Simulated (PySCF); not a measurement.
# C4H3FeO4P: core ionisation energies

Compound: Fe(PH3)(CO)4, C4H3FeO4P (singlet state).
Cartesian coordinates in Å at the PBE0-D3(BJ)/def2-SVP level; atoms count from 1:
```
atom  x, y, z in Å
Fe1    0.0021    0.0008   -0.4990
P2    -0.0125   -0.0255    1.7098
H3     0.6666    1.0008    2.4173
H4     0.5358   -1.1415    2.3943
H5    -1.2538    0.0435    2.3950
C6     0.0091    0.0255   -2.2676
O7     0.0149    0.0409   -3.4107
C8     1.7777   -0.0004   -0.4606
O9     2.9256    0.0019   -0.4371
C10   -0.8762    1.5446   -0.4449
O11   -1.4396    2.5442   -0.4029
C12   -0.8788   -1.5427   -0.4898
O13   -1.4403   -2.5443   -0.4816
```

Theory: delta-SCF UKS SCAN, pcX-2 on the ionised atom (unc-x2c-TZVPall on a metal), pcseg-1 elsewhere, spin-free X2C in PySCF. These are vertical core ionisation energies against the vacuum level, from separate self-consistent calculations with and without the core hole.

Task: List the computed XPS lines with their assignment.

Result: 
```
      atom(s)   bonded to    level  binding energy (eV)  2p1/2 (eV)  count
           P2  3 H and Fe  P 2p3/2               138.21      139.10      1
           C6    O and Fe     C 1s               293.45           –      1
O7/O9/O11/O13           C     O 1s               539.47           –      4
           P2  3 H and Fe     P 1s              2151.94           –      1
```

Task: Which photon energy gives electrons from P 2p3/2 of P2 a kinetic energy of 50 eV, and what is their de Broglie wavelength?

Result: hν = 138.21 + 50 = 188.21 eV, recoil neglected; λ = 12.264 Å/√(E/eV) = 1.73 Å.

Task: Express the binding energy of P 2p3/2 of P2 in atomic units and per mole.

Result: 138.21 eV = 5.0791 Eh = 13335 kJ/mol.

One atom of each set of topologically equivalent atoms was ionised and stands for the set; in this conformer not all members are related by symmetry, and their own values weren't computed. The list is incomplete; no value stands for C 1s of C8, C10, C12. The unrestricted hole states depart most from a pure doublet (⟨S²⟩ = 0.75; over 0.85 named) for C 1s of C6 (0.89), which makes this value less certain. Spin–orbit and ligand-field terms were added within each 2p shell after the spin-free SCF. 2p1/2 minus 2p3/2 (ligand field included): P 0.89 eV. No level of iron is listed. Geometry: PBE0-D3(BJ)/def2-SVP; no solvent, vibrations or thermal averaging. Metal 2p energies of this one-determinant scheme are less reliable than its 1s energies.

The run took 76 s wall on Arm Neoverse V2, one thread, no GPU, shared host with 32 logical CPUs at a one-minute load of 10, and the process peaked at 1.0 GiB of memory.
